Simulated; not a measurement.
`[NH2][AlH][CH]([SiH3])Cl` and `[SiH3]CC([SiH3])Cl` differ in one atom or group.

PBE0-D4/def2-TZVP geometries, multiplicity 1. Each molecule was computed in one conformer, which needn't be the lowest.

```tsv
property	`[NH2][AlH][CH]([SiH3])Cl`
LUMO energy (ωB97M-V/def2-TZVPP) / eV	0.89
HOMO energy (B3LYP/def2-TZVPP) / eV	-7.25
HOMO energy (ωB97M-V/def2-TZVPP) / eV	-9.67
HOMO energy (PBE/def2-TZVPP) / eV	-6.21
HOMO–LUMO gap (ωB97M-V/def2-TZVPP) / eV	10.56
HOMO energy (PBE0/def2-TZVPP) / eV	-7.47
```

**Question.** Give the same properties after the change, and the shifts. (Estimate.)

**Answer.** The calculation gave: 
```csv
property,`[SiH3]CC([SiH3])Cl`,shift
LUMO energy (ωB97M-V/def2-TZVPP) / eV,1.60,0.71
HOMO energy (B3LYP/def2-TZVPP) / eV,-7.83,-0.58
HOMO energy (ωB97M-V/def2-TZVPP) / eV,-10.30,-0.63
HOMO energy (PBE/def2-TZVPP) / eV,-6.75,-0.54
HOMO–LUMO gap (ωB97M-V/def2-TZVPP) / eV,11.91,1.35
HOMO energy (PBE0/def2-TZVPP) / eV,-8.06,-0.59
```

With PBE0 the HOMO falls by 0.59 eV and the LUMO rises by 0.55 eV, so the gap widens by about 1.14 eV. PBE moves the HOMO by -0.54 eV and ωB97M-V by -0.63 eV.

B3LYP here is the variant with VWN-RPA as its local correlation; programs differ in this.

Positive LUMOs are unbound, so they and the gaps depend on the basis.

Wall-clock times of runs on species here (12 to 14 atoms): PBE0-D4/def2-TZVPP single point (2 runs), 1.8 to 3.9 s each on 2 to 4 threads, plus one NVIDIA H100 GPU for one of the runs; PBE0-D4/def2-TZVP relaxation (2 runs), 20 to 35 s each on 2 to 4 threads, plus one NVIDIA H100 GPU for one of the runs. They ran on AMD EPYC 7R13 or Arm Neoverse V2. The hosts and some GPUs were shared, and the program was a development build.
